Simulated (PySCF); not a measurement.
Molecule: SMILES Brc1ccsc1, C$_{4}$H$_{3}$BrS.

Numbering as in the mapped SMILES `[Br:1][c:2]1[cH:3][cH:4][s:5][cH:6]1`. Each H is labelled by its parent atom.

Geometry PBE0-D3(BJ)/def2-SVP throughout; GIAO in PySCF, gas phase, one conformer, non-relativistic; equivalent atoms averaged; basis pcSseg-2.

**Question.** How do the absolute shieldings σ depend on the functional? (ppm; last column core-seconds on shared hosts with different chips, so compare them loosely)

**Answer.** 
| functional | kind | Br1 | C4 | C6 | C3 | C2 | S5 | H(C4) | H(C6) | H(C3) | core-s |
| --- | --- | --- | --- | --- | --- | --- | --- | --- | --- | --- | --- |
| HF | Hartree–Fock | 2325.3 | 49.6 | 50.1 | 52.8 | 56.7 | 313.6 | 24.13 | 24.14 | 24.45 | 25 |
| LDA | LDA | 2027.9 | 42.0 | 45.8 | 37.6 | 40.1 | 194.3 | 23.45 | 23.67 | 23.57 | 39 |
| PBE | GGA | 2054.7 | 46.5 | 49.7 | 41.8 | 44.4 | 229.1 | 23.92 | 24.14 | 24.03 | 43 |
| BLYP | GGA | 2018.5 | 41.1 | 44.2 | 37.2 | 38.4 | 205.5 | 24.19 | 24.39 | 24.30 | 43 |
| BP86 | GGA | 2048.6 | 46.3 | 49.4 | 41.9 | 44.2 | 224.3 | 23.99 | 24.21 | 24.10 | 42 |
| OPBE | GGA | 2097.5 | 57.2 | 59.9 | 51.7 | 55.2 | 276.2 | 23.88 | 24.12 | 24.00 | 43 |
| KT2 | GGA | 2102.0 | 57.9 | 60.3 | 52.6 | 56.7 | 277.6 | 23.98 | 24.20 | 24.11 | 42 |
| KT3 | GGA | 2094.8 | 58.1 | 60.3 | 53.1 | 56.5 | 285.0 | 24.17 | 24.39 | 24.29 | 42 |
| B97-D | GGA | 2045.8 | 49.6 | 52.5 | 45.7 | 46.8 | 238.3 | 24.20 | 24.40 | 24.31 | 41 |
| B3LYP | global hybrid | 2087.0 | 41.4 | 43.9 | 39.4 | 41.3 | 222.3 | 24.08 | 24.23 | 24.24 | 28 |
| PBE0 | global hybrid | 2137.3 | 47.0 | 49.3 | 44.5 | 47.9 | 250.0 | 23.84 | 24.00 | 24.02 | 28 |
| mPW1PW91 | global hybrid | 2130.2 | 46.0 | 48.2 | 43.7 | 46.8 | 245.5 | 23.91 | 24.06 | 24.09 | 60 |
| WP04 | global hybrid | 1999.2 | 33.2 | 34.8 | 32.4 | 32.2 | 204.4 | 24.47 | 24.61 | 24.68 | 36 |
| B97-2 | global hybrid | 2122.7 | 49.4 | 51.7 | 46.8 | 49.4 | 257.6 | 24.01 | 24.17 | 24.18 | 34 |
| BHandHLYP | global hybrid | 2180.2 | 43.0 | 44.5 | 43.3 | 46.1 | 250.8 | 24.01 | 24.10 | 24.25 | 35 |
| CAM-B3LYP | range-separated hybrid | 2121.3 | 40.2 | 42.0 | 39.9 | 42.9 | 227.5 | 23.91 | 24.00 | 24.14 | 50 |
| wB97X-D | range-separated hybrid | 2136.6 | 44.1 | 45.7 | 43.0 | 46.7 | 245.2 | 23.91 | 24.01 | 24.14 | 50 |
| LC-wPBE | range-separated hybrid | 2165.0 | 42.4 | 43.7 | 42.7 | 48.3 | 252.6 | 23.76 | 23.82 | 24.05 | 68 |

**Question.** Which nucleus moves most, in ppm?

**Answer.** Br1 (bromine bonded to C): from 1999.2 ppm with WP04 to 2325.3 ppm with HF. The smallest spread is 0.94 ppm, at H(C6). Proton shifts span only some 12 ppm, so a few tenths of a ppm matter as much there as several ppm in carbon.

Relativistic effects, spin–orbit coupling among them, are left out; they matter for Br and for the light atoms bonded to it.
